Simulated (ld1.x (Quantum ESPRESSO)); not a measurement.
## Pseudopotential generation for W (Z = 74): PAW, LDA (PZ), scalar-relativistic.

* Element: W
* Generator: ld1.x (Quantum ESPRESSO) 7.5
* Type: PAW
* Functional: LDA (PZ)
* Relativity: scalar-relativistic
* Frozen core: [Kr] 4d10
* Valence charge: 28
* Reference configuration: 4f14 5s2 5p6 5d4 6s2 6p0
* Partial waves: 5s (bound): rcut 1.60, rcutus 1.95 bohr; 6s (bound): rcut 1.60, rcutus 1.95 bohr; 5p (bound): rcut 2.15, rcutus 2.65 bohr; 6p (bound, empty): rcut 2.15, rcutus 2.65 bohr; 5d (bound): rcut 2.10, rcutus 2.80 bohr; 5d channel at 3.3 Ry: rcut 2.10, rcutus 2.80 bohr; 4f (bound): rcut 0.70, rcutus 0.80 bohr; 4f channel at -1.05 Ry: rcut 0.70, rcutus 0.80 bohr
* Local potential: all-electron potential smoothed inside 0.70 bohr (lloc = -1)
* Core correction: Bessel-smoothed model core inside 0.55 bohr
* Augmentation charge: PSQ, inside the norm-conserving radii

Question: Does the generator finish with these settings?

Answer: No. ld1.x (Quantum ESPRESSO) 7.5 stopped with "find_q: too many iterations": no Bessel wave vectors were found for the pseudised augmentation function at its matching radius.

Cost: the calculation behind this lasted 0.24 s of wall time on one thread (processor not recorded).
